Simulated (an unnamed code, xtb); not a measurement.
One start, two levels: [SnI3]+ (intended: SMILES [I][Sn+]([I])[I]), bond Sn1-I3 stretched by 0.9 A.

```xyz
4

Sn    -0.1562    -0.0412    -0.1555
I     -0.0630     1.2415    -2.5420
I      2.3462     0.6350     2.3580
I     -2.1270    -1.8353     0.3395
```
Charge +1, spin multiplicity 1.

With GFN2-xTB (xtb 6.7.1) the first stationary point (minimum) lies 20.3 kcal/mol below the start; the intended bonds are there; point group D3h.

Problem. What does PBE0/def2-TZVP with def2 ECPs, restricted as run in the unnamed code give from the same start?

Solution. The same connectivity: the first stationary point (minimum) lies 47.4 kcal/mol below the start; the intended bonds are there; point group D3h.
Bond lengths (Å): Sn1–I2 2.591, Sn1–I3 2.591, Sn1–I4 2.591; angles (°): I2–Sn1–I3 120.0, I2–Sn1–I4 120.0, I3–Sn1–I4 120.0.  Bonds are judged by distance (1.2 times the sum of covalent radii, 1.32 for bridging hydrogen, 1.5 where pieces are held stiffly; atoms across a flat four-ring of two O, N, S or halogen bridges, and doubly bridged s-block atoms, are not joined).
